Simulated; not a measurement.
Reaction (formal hydrolysis of the Al–C bond): `[CH3][Al]([CH3])[CH2]O` + H₂O → `[CH3][Al]([CH3])[OH]` + CH₃OH

Isolated molecules relaxed with PBE0-D4/def2-TZVP; ΔE leaves out vibrations. CCSD(T)/CBS adds triple-zeta CCSD(T) − MP2 to the extrapolated MP2 energy (def2 sets, frozen cores). This one scheme is used for every species. Functionals use def2-TZVPP. Each species was taken in one conformer, which may not be the lowest.

`[CH3][Al]([CH3])[CH2]O`:

Z-matrix (Å, degrees):
```
C
Al 1 1.960
H 1 1.097 2 111.3
H 1 1.093 2 112.8 3 120.3
H 1 1.096 2 111.5 3 -118.6
C 2 1.955 1 122.4 3 -114.1
C 2 1.979 1 116.4 3 65.1
H 6 1.095 2 111.2 1 51.9
H 6 1.093 2 113.3 1 173.5
H 6 1.096 2 110.6 1 -65.8
O 7 1.431 2 115.6 1 10.5
H 7 1.104 2 111.1 1 -115.9
H 7 1.098 2 108.7 1 130.0
H 11 0.959 7 108.7 2 -32.8
```

H₂O:

Z-matrix (Å, degrees):
```
O
H 1 0.960
H 1 0.960 2 105.1
```

`[CH3][Al]([CH3])[OH]`:

```xyz
11

C     1.077    1.113    1.014
Al   -0.337    0.245   -0.002
C    -0.162   -1.512   -0.839
O    -1.789    1.124   -0.154
H     2.013    1.150    0.448
H     1.295    0.561    1.935
H     0.809    2.134    1.294
H     0.196   -1.411   -1.870
H    -1.111   -2.054   -0.885
H     0.561   -2.143   -0.315
H    -2.551    0.793   -0.626
```

CH₃OH:

```xyz
6

C     0.023    0.327    0.138
O     0.014   -1.082    0.135
H     0.181    0.644    1.170
H    -0.927    0.753   -0.207
H     0.835    0.741   -0.473
H    -0.126   -1.384   -0.764
```

```csv
level,ΔE (kJ/mol)
r2SCAN,-172.0
MP2/def2-SVP,-186.0
```

Problem. What does CCSD(T)/CBS give? (Best estimate.)

Solution. The program gave: -167.9 kJ/mol. The listed levels differ from it by -4.1, -18.1 kJ/mol.

Largest T1 diagnostic among the species: 0.011.

In def2-TZVPP, CCSD(T) changes the Hartree–Fock value by +18.5 kJ/mol (the triples alone add +2.6 kJ/mol) and MP2 changes it by +15.1 kJ/mol. From PBE to PBE0 (25 % exact exchange), in def2-TZVPP and without D4, ΔE moves by −3.7 kJ/mol. Leaving LDA and LC-ωPBE aside and taking each functional with its dispersion term where it has one, the values, not all of them listed here, spread over 20.7 kJ/mol, from BHLYP-D4 to revPBE-D4.

CCSD(T)/CBS has its own doubt, a few kJ/mol and more with outer-core shells, so smaller differences from it don't rank the levels.

Wall-clock times of runs on species here (3 to 14 atoms): revPBE-D4/def2-TZVPP single point (4 runs), 0.2 to 4.5 s each on 2 to 4 threads; PBE-D4/def2-TZVPP single point (4 runs), 0.25 to 5.5 s each on 2 to 4 threads; BHLYP-D4/def2-TZVPP single point (4 runs), 0.25 to 6.5 s each on 2 to 4 threads; LC-wPBE/def2-TZVPP single point, 4.1 s on 4 threads; PBE0-D4/def2-TZVP relaxation (4 runs), 0.8 s to 1.9 min each on 2 to 4 threads; PBE0-D4/def2-TZVP vibrational analysis (4 runs), 0.8 s to 4.7 min each on 2 to 4 threads. The processor was Intel Xeon Platinum 8259CL (where recorded). Some hosts were shared, and the program was a development build.
